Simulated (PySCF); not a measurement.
## Substituent chemical shifts

Parent skeleton `[CH2:1]=[CH:2][C:3]([CH3:4])([NH2:5])[CH2:6][SiH3:7]`; one hydrogen on atom 7 is replaced by X. Hydrogens on one atom are averaged.

Theoretical values (PySCF 2.14): geometry: GFN2-xTB, shieldings: GIAO PBE0/pcSseg-1. In vacuum, single conformer, rapidly exchanging positions averaged, non-relativistic Hamiltonian.

δ = σ(ref) − σ, references computed at the same level: TMS for 13C (σ = 186.93 ppm) and 29Si (σ = 349.16 ppm) and 1H (σ = 31.72 ppm); 15N (σ = 267.73 ppm) against NH3.

Q: Give δ (ppm) for X = SCH3, CH2CN, vinyl, CHF2, NH2.

A: 
| X | SMILES | C1 | C2 | C3 | C4 | N5 | C6 | Si7 | H(C1) | H(C2) |
| --- | --- | --- | --- | --- | --- | --- | --- | --- | --- | --- |
| SCH3 | C=C[C@@](C)(N)C[SiH2]SC | 118.8 | 157.7 | 54.0 | 31.9 | 82.2 | 27.9 | -21.7 | 5.28 | 6.37 |
| CH2CN | C=C[C@](C)(N)C[SiH2]CC#N | 119.8 | 153.5 | 56.2 | 41.0 | 71.9 | 26.5 | -40.6 | 5.68 | 6.08 |
| vinyl | C=C[SiH2]C[C@@](C)(N)C=C | 113.3 | 159.8 | 55.6 | 31.6 | 64.9 | 26.1 | -55.8 | 5.32 | 6.95 |
| CHF2 | C=C[C@](C)(N)C[SiH2]C(F)F | 121.3 | 160.7 | 51.4 | 32.5 | 93.4 | 28.3 | -82.8 | 5.46 | 6.52 |
| NH2 | C=C[C@@](C)(N)C[SiH2]N | 118.3 | 154.9 | 54.1 | 37.4 | 66.4 | 36.7 | -38.7 | 5.53 | 6.07 |

Q: Which position responds most, and to which substituents?

A: Si7: from -82.8 ppm with CHF2 to -21.7 ppm with SCH3.

Experimental scales use liquid or dissolved standards, which lie at an offset from isolated NH3 (liquid NH3: subtract about 20 ppm).

Time and hardware: 5 timed runs behind this (PBE0/pcSseg-1 NMR shielding; inputs of 22 to 24 atoms) needed 49 to 70 s of wall time each (median 59 s), on one thread of Arm Neoverse V1. The hosts were shared with other jobs, which can slow a run.
